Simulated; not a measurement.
PBE against CCSD(T) for WH4. Each level is taken at its own relaxed geometries (where no basis is named, def2-TZVP with def2 ECPs; no orbitals frozen; DFT functionals carry a dispersion term only where D3 is named).

The structure compared is the lowest at CCSD(T) among those that both levels reach and that pass the checks made (modes over 15 cm⁻¹, clear bonding, no singlet with degenerate open orbitals and, where defined, T1 under 0.022 for singlets or 0.03 for open shells and <S²> within 0.1 of the pure value). Its geometry at CCSD(T):

```xyz
5

W      0.0000     0.0000     0.0000
H     -0.0028    -0.0028     1.7120
H      1.6149    -0.0106    -0.5680
H     -0.7961     1.4045    -0.5697
H     -0.8161    -1.3911    -0.5743
```
Charge 0, spin multiplicity 3.

```json
[
 {"quantity": "mean W–H bond of the triplet (Å)", "PBE": "1.711", "r2SCAN": "1.706", "B3LYP (VWN5)": "1.712", "PBE0": "1.704", "CCSD(T)": "1.712", "PBE − CCSD(T)": "-0.001"},
 {"quantity": "highest mode of the triplet (cm⁻¹)", "PBE": "1974", "r2SCAN": "2014", "B3LYP (VWN5)": "2000", "PBE0": "2025", "CCSD(T)": "2031", "PBE − CCSD(T)": "-57"},
 {"quantity": "harmonic zero-point energy of the triplet (kcal/mol)", "PBE": "15.52", "r2SCAN": "15.92", "B3LYP (VWN5)": "15.70", "PBE0": "15.90", "CCSD(T)": "15.75", "PBE − CCSD(T)": "-0.23"}
]
```

Open shells are unrestricted. CCSD(T) started from a stationary point reached with PBE0/def2-TZVP with def2 ECPs. Only some starts were tried; other isomers or loose complexes may lie lower. Multiplicity 1 is left out (<S²> = 1.003 for the reference determinant at CCSD(T)). Modes are matched by rank, not by symmetry. The multiplicity alone is fixed; the levels may sit in different spatial states. 

CCSD(T) is a level with limits of its own, so these are differences from it and not errors. Differences are taken before rounding.
Like structures have the same bonds, angles within 12° and torsions within 30°; open shells and d-metal species must also agree within 0.045 Å and 12 % in the top mode, and such a diatomic may not be both longer by over 0.015 Å and stiffer by over 3 % at one level, to screen out the grossest mismatches of electronic state.
Spin–orbit coupling is left out, which matters for heavy atoms.
CCSD(T): Frozen orbitals beyond the core potentials: 0.
Bonds are judged by distance (1.2 times the sum of covalent radii, 1.32 for bridging hydrogen, 1.5 where pieces are held stiffly; atoms across a flat four-ring of two O, N, S or halogen bridges, and doubly bridged s-block atoms, are not joined).
